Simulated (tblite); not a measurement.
All values are computed: GFN2-xTB (tblite) harmonic vibrations without scaling, gas phase. The method is semi-empirical: single wavenumbers can be off by several per cent or more. Modes of hydrogen on phosphorus and silicon can be 10 to 20 % off. One conformer each. Thermal functions are those of the rigid rotor and harmonic oscillator, without mixing of conformers.

Question: Order these by their heat capacity Cp at 298.15 K, highest first (cal/(mol K)).
A. `C/C=N/[SiH2]C`
B. `CO/C=C/C1=CC=CC=C1`
C. `C#CP(CCC)CCC`
D. `CC(P1(CC=CC1)=C)C`
E. `C[PH](C)=S`
F. `CC=[P@]12CC[C@H](CC1)C2`
G. `C=N[SiH2]CC`

Answer: C (46.8), D (45.5), F (40.6), B (37.6), A (29.6), G (28.9), E (23.8).

```
                 SMILES  atoms  mass (u)  symmetry number  modes under 300 cm⁻¹  ZPE (kcal/mol)  S translation (cal/(mol K))  S rotation  S vibration      S    Cp
           C#CP(CCC)CCC     24    142.09                1                    11           128.9                         40.8        30.4         42.4  113.6  46.8
      C=P1(C(C)C)CC=CC1     24    142.09                1                     9           127.7                         40.8        29.2         31.9  101.9  45.5
CC=[P@]12CC[C@H](CC1)C2     24    142.09                1                     6           130.9                         40.8        29.1         25.6   95.5  40.6
        CO/C=C/c1ccccc1     20    134.07                1                     6           101.3                         40.6        29.7         26.5   96.8  37.6
          C/C=N/[SiH2]C     14     87.05                1                     6            68.9                         39.3        26.8         21.2   87.2  29.6
            C=N[SiH2]CC     14     87.05                1                     6            69.4                         39.3        26.7         20.0   86.1  28.9
             C[PH](C)=S     11     94.00                1                     5            52.5                         39.6        26.2         13.1   78.8  23.8
```

Entropies and Cp are for 298.15 K and 1 bar.

Cost: 5 of the runs behind this (GFN2-xTB harmonic vibrations; inputs of 14 to 24 atoms) took 0.51 to 1.3 s of wall time each (median 1.1 s), on one thread of various Arm Neoverse and Intel Xeon processors. The hosts were shared with other jobs.
